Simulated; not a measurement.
Consider the redistribution: `[F][Sn]([F])([F])[Cl]` + `C[S][Cd][OH]` → `C[S][Sn]([F])([F])[F]` + `[OH][Cd][Cl]`.

Program: an electronic-structure code. Geometries: PBE0-D4/def2-TZVP. ΔE: electronic, gas phase. CCSD(T)/CBS is the MP2 limit (def2-TZVPP, def2-QZVPP) plus CCSD(T) − MP2 in def2-TZVPP, frozen cores. Functionals use def2-TZVPP. def2 core potentials past Kr. For Cd, Sn outer-core shells are correlated without core-valence functions, which leaves a few kJ/mol of doubt a bond. One conformer a species, not always the lowest.

```
      level  ΔE (kJ/mol)
    LC-ωPBE        -34.3
HF/def2-SVP        -46.6
```

Task: What does CCSD(T)/CBS give? (Best estimate.)

Result: The calculation gave: -34.4 kJ/mol. The listed levels differ from it by 0.1, -12.2 kJ/mol.

Largest T1 diagnostic among the species: 0.015.

From BLYP to BHLYP (50 % exact exchange), in def2-TZVPP and without D4, ΔE moves by −5.3 kJ/mol. Leaving LDA and LC-ωPBE aside and taking each functional with its dispersion term where it has one, the values, not all of them listed here, spread over 7.0 kJ/mol, from BHLYP-D4 to B97M-V.

CCSD(T)/CBS has its own doubt, a few kJ/mol and more with outer-core shells, so smaller differences from it don't rank the levels.

Wall times of runs on species here (4 to 9 atoms): LC-wPBE/def2-TZVPP single point (3 runs), 1.4 to 4.9 s each on 4 threads; CCSD(T)/def2-TZVPP single point (4 runs), 17 s to 4.9 min each on 2 to 4 threads. They ran on Arm Neoverse V2 or Intel Xeon Platinum 8259CL (where recorded). Some hosts were shared with other jobs. The program was a development build.
